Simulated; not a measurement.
The numbers below are computed, except where a source is named.
Kinetic energies: the exact non-interacting value of the Kohn-Sham orbitals and orbital-free approximations, as 100 (|E| - |E exact|)/|E exact|, negative where the magnitude is too small. Species: Cd+ [Kr] 4d10 5s1; Cd [Kr] 4d10 5s2; Ru3+ [Kr] 4d5; Po4+ [Hg]. Level of theory: non-relativistic Kohn-Sham, PBE, spin-polarised, spherical densities, point nucleus (a radial shooting solver on a logarithmic mesh with Libxc functionals). Every spin shell is full or empty, so the densities are truly spherical. Functionals are evaluated on that one density, not self-consistently.

functional           Cd+       Cd     Ru3+     Po4+
exact (hartree)  5464.50  5464.79  4439.37  20672.5
Thomas-Fermi       -5.35    -5.35    -5.49    -4.53
von Weizsacker    -57.88   -57.89   -56.60   -65.17
TF + vW           +36.77   +36.76   +37.91   +30.30
TF + vW/9          -0.67    -0.67    -0.67    -0.66
LC94               +0.08    +0.08    +0.08    +0.03
revAPBEK           +0.32    +0.32    +0.34    +0.19
Perdew 92          -0.66    -0.66    -0.66    -0.66
Thakkar            -0.55    -0.55    -0.51    -0.78
Pearson            -0.92    -0.92    -0.95    -0.81
LKT               +19.50   +19.49   +20.21   +15.64
DePristo-Kress     -0.08    -0.08    -0.06    -0.19
Ernzerhof          -0.38    -0.39    -0.36    -0.46

Timing: 4 timed runs behind this took 0.32 to 0.45 s of wall time each, on one thread (processor not recorded).
